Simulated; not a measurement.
Input (CCSD(T)/def2-SVPD):

Input:
```yaml
crystal:
  periodic: [false, false, false]
  atoms:
    - {symbol: Te, position_ang: [-0.00000000, -0.00000000, -0.03160507]}
    - {symbol: H, position_ang: [0.00000000, 0.00000000, 1.64346381]}
basis:
  gaussian:
    orbitals: def2-SVPD
total_charge: 1
magnetization: {spin_polarized: true, initial_magnetization: 2}
correlation: {method: ccsd_t, electrons: outside_noble_gas}
output: {forces: true}
```

End of the output:

```
integrals: 0.02 GiB planned
523 factors; integrals over basis functions are off by at most 4.1e-4 eV
mean field: 0.10 GiB planned
mean field evaluation 1: about -7272.6369 eV, gradient 5.6e0 eV
mean field evaluation 2: about -7272.6475 eV, gradient 5.6e0 eV
mean field evaluation 4: about -7272.9357 eV, gradient 6.3e-1 eV
mean field evaluation 8: about -7272.9423 eV, gradient 1.8e-3 eV
mean field evaluation 16: about -7272.9353 eV, gradient 6.7e-1 eV
mean field -7272.94230479 eV, -267.2756999238 hartree, gradient 1.4e-6 eV, S^2 2.017851; 0 other end points of the search recorded, 0 dependent functions left out
9 core orbitals not correlated
reference -7272.94230479 eV, -267.2756999238 hartree; 4, 2 occupied and 30, 32 virtual orbitals, 523 factors
densities: 0.10 GiB planned
second order -1.82849863 eV of doubles, -0.00000000 eV of singles
coupled cluster: 0.09 GiB planned
cycle   1  -2.18739923 eV  change   -3.6e-1 eV  update   5.0e-2
cycle   2  -2.32999493 eV  change   -1.4e-1 eV  update   1.9e-2
cycle   3  -2.33854438 eV  change   -8.5e-3 eV  update   5.0e-3
cycle   4  -2.33940365 eV  change   -8.6e-4 eV  update   1.5e-3
cycle   5  -2.33961375 eV  change   -2.1e-4 eV  update   7.8e-4
cycle   6  -2.33961949 eV  change   -5.7e-6 eV  update   3.2e-4
cycle   7  -2.33974115 eV  change   -1.2e-4 eV  update   7.5e-5
cycle   8  -2.33971226 eV  change    2.9e-5 eV  update   2.1e-5
cycle   9  -2.33971061 eV  change    1.6e-6 eV  update   7.7e-6
cycle  10  -2.33971310 eV  change   -2.5e-6 eV  update   2.1e-6
cycle  11  -2.33971333 eV  change   -2.2e-7 eV  update   6.5e-7
perturbative correction -0.04499400 eV, -0.0016534989 hartree
the calculation of the forces begins
Total energy: -7275.32701212 eV, -267.3633363016 hartree
Atom 0 at    -0.000000    -0.000000    -0.031605 Å, force    -0.000000    -0.000000    -0.116059 eV/Å
Atom 1 at     0.000000     0.000000     1.643464 Å, force     0.000000    -0.000000     0.116059 eV/Å
Dipole moment:     0.000000    -0.000000     0.126086 e Å
```
